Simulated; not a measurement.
The same ligand exchange along the group F, Cl, Br.

Program: an electronic-structure code. Geometries: PBE0-D4/def2-TZVP. ΔE: electronic, gas phase. CCSD(T)/CBS adds triple-zeta CCSD(T) − MP2 to the extrapolated MP2 energy (def2 sets, frozen cores). This one scheme is used for every species. For Br, Mg outer-core shells are correlated without core-valence functions, which leaves a few kJ/mol of doubt a bond. Scalar relativity is left out up to krypton. Each species was taken in one conformer, which may not be the lowest.

| reaction | CCSD(T)/def2-SVP (kJ/mol) | CCSD(T)/CBS(def2) (kJ/mol) |
| --- | --- | --- |
| `[F][Mg][F]` + CH₃OH → `C[O][Mg][F]` + H–F | 60 | 56 |
| `[Cl][Mg][Cl]` + CH₃OH → `C[O][Mg][Cl]` + HCl | 67 | 77 |
| `[Br][Mg][Br]` + CH₃OH → `C[O][Mg][Br]` + HBr | 74 | 87 |

Largest T1 diagnostic: 0.012, for `[F][Mg][F]`.

Wall times of runs on species here: PBE0-D4/def2-TZVP vibrational analysis (10 runs), 1.2 s to 2.1 min each. They ran on 2 to 4 threads of various AMD EPYC, Arm Neoverse and Intel Xeon processors (where recorded). Some shared hosts; development build.
